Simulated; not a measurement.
Values are calculated unless marked as measured or tabulated.
Q: These are the eigenvalues of the occupied orbitals of an atom or ion with whole-number occupations (eV). Code: a radial shooting solver on a logarithmic mesh with Libxc functionals. Model: scalar-relativistic Kohn-Sham, BLYP, spin-polarised, spherical densities, finite nucleus; Fermi nuclear charge, rms radius of each element as measured or else 0.836 A^(1/3) + 0.57 fm.

orbital  eigenvalue
1s up     -112309.7
1s down   -112309.4
2s up     -24945.32
2s down   -24926.10
2p up     -21805.87
2p down   -21789.68
3s up     -9560.885
3s down   -9537.039
3p up     -8660.298
3p down   -8636.850
3d up     -7960.798

Which element is it, and in what charge state? The configuration may be excited. Open shells, if any, are filled with parallel spins first.

A: Z = 89, actinium, charge +68: Ac68+ in [Ar] 3d3. The list shows which subshells hold electrons but not how many an open one holds; the 1s level, -4127.3 hartree, gives Z - s = 90.9 by -(Z - s)^2/2, which with screening and relativity narrows Z to a few neighbours, and the depths of the outer levels then fix element, charge and occupations together.

Run time: the calculation behind this needed 0.12 s (wall time) on one thread (processor not recorded).
